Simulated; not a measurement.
Reactions of `C[O][SnH2][Se]C`.

Gas-phase electronic energies from the program, PBE0-D4/def2-TZVP geometries. CCSD(T)/CBS adds triple-zeta CCSD(T) − MP2 to the extrapolated MP2 energy (def2 sets, frozen cores). This one scheme is used for every species. DFT in def2-TZVPP. Elements past krypton have def2 core potentials. For Br, Ge, Se, Sn, Ti outer-core shells are correlated without core-valence functions, which leaves a few kJ/mol of doubt a bond. Scalar relativity is left out up to krypton. Each species was taken in one conformer, which may not be the lowest.

```
                                                                                       reaction  r2SCAN-D4 (eV)  PBE-D4 (eV)
                               `C[O][SnH2][Se]C` + `FB(S)Cl` → `C[O][SnH2][SH]` + `C[Se]B(F)Cl`            0.22         0.24
                                 `C[O][SnH2][Se]C` + `N=C(N)O` → `CNC(=N)O` + `C[O][SnH2][SeH]`            0.15         0.17
                         `C[O][SnH2][Se]C` + `N[SiH](O)Br` → `CN[SiH](O)Br` + `C[O][SnH2][SeH]`            0.33         0.32
                                            `C[O][SnH2][Se]C` + `BF` → `C[Se]BF` + `C[O][SnH3]`            0.00         0.00
`C[O][SnH2][Se]C` + `[Cl][Ti]([Cl])([Cl])[Br]` → `C[O][SnH2][Br]` + `C[Se][Ti]([Cl])([Cl])[Cl]`            0.10         0.11
                                        `C[O][SnH2][Se]C` + SiH₄ → `C[Se][SiH3]` + `C[O][SnH3]`            0.27         0.28
                            `C[O][SnH2][Se]C` + `[GeH3][Br]` → `C[Se][GeH3]` + `C[O][SnH2][Br]`           -0.09        -0.06
                           `C[O][SnH2][Se]C` + `[SiH3][SeH]` → `C[Se][Se][SiH3]` + `C[O][SnH3]`            0.68         0.61
```

Problem. Give the CCSD(T)/CBS values in the same order. (An estimate is asked.)

Solution. The calculation gave: 0.22, 0.17, 0.35, 0.14, 0.07, 0.34, -0.08, 0.75 eV.

Largest T1 diagnostic: 0.025, for `C[Se][Ti]([Cl])([Cl])[Cl]`.

Wall-clock times of runs on species here (4 to 13 atoms): PBE-D4/def2-TZVPP single point (21 runs), 0.4 to 17 s each on 2 to 4 threads, plus one NVIDIA H100 GPU for 2 of the runs; PBE0-D4/def2-TZVP vibrational analysis (17 runs), 2.1 s to 7.6 min each on 2 to 4 threads, plus one NVIDIA H100 GPU for one of the runs. They ran on various AMD EPYC, Arm Neoverse and Intel Xeon processors (where recorded). Some hosts and some GPUs were shared, and the program was a development build.
